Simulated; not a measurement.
Reactions of `COB(F)[CH2][AlH2]`.

Program: an electronic-structure code. Geometries: PBE0-D4/def2-TZVP. ΔE: electronic, gas phase. CCSD(T)/CBS adds triple-zeta CCSD(T) − MP2 to the extrapolated MP2 energy (def2 sets, frozen cores). This one scheme is used for every species. Functionals use def2-TZVPP. For Br outer-core shells are correlated without core-valence functions, which leaves a few kJ/mol of doubt a bond. Scalar relativity is left out up to krypton. One conformer a species, not always the lowest.

| reaction | CCSD(T)/CBS(def2) (kJ/mol) |
| --- | --- |
| `COB(F)[CH2][AlH2]` + `[SiH3]S` → `[AlH2][S][SiH3]` + `COB(C)F` | -110 |
| `COB(F)[CH2][AlH2]` + H₂ → `[CH3][AlH2]` + `COBF` | ? |
| `COB(F)[CH2][AlH2]` + `N=CO` → `O/C=N/[CH2][AlH2]` + `COBF` | 105 |
| `COB(F)[CH2][AlH2]` + `O[SiH2]O` → `O[SiH2][O][AlH2]` + `COB(C)F` | ? |
| `COB(F)[CH2][AlH2]` + HBr → `COB(F)Br` + `[CH3][AlH2]` | -46 |
| `COB(F)[CH2][AlH2]` + silanol → `COB(F)O[SiH3]` + `[CH3][AlH2]` | -103 |

Question: Fill in the missing values. (Best estimate.)

Answer: The calculation gave: `COB(F)[CH2][AlH2]` + H₂ → `[CH3][AlH2]` + `COBF`: +4.7 kJ/mol; `COB(F)[CH2][AlH2]` + `O[SiH2]O` → `O[SiH2][O][AlH2]` + `COB(C)F`: -144.7 kJ/mol.

Largest T1 diagnostic: 0.014, for `N=CO`.

Wall times of runs on species here (2 to 13 atoms): PBE0-D4/def2-TZVPP single point (15 runs), 0.05 to 4.4 s each; PBE0-D4/def2-TZVP vibrational analysis (13 runs), 0.15 s to 3.4 min each. They ran on 2 to 4 threads of various AMD EPYC, Arm Neoverse and Intel Xeon processors (where recorded). Some hosts were shared, so the times are rough. The program was a development build.
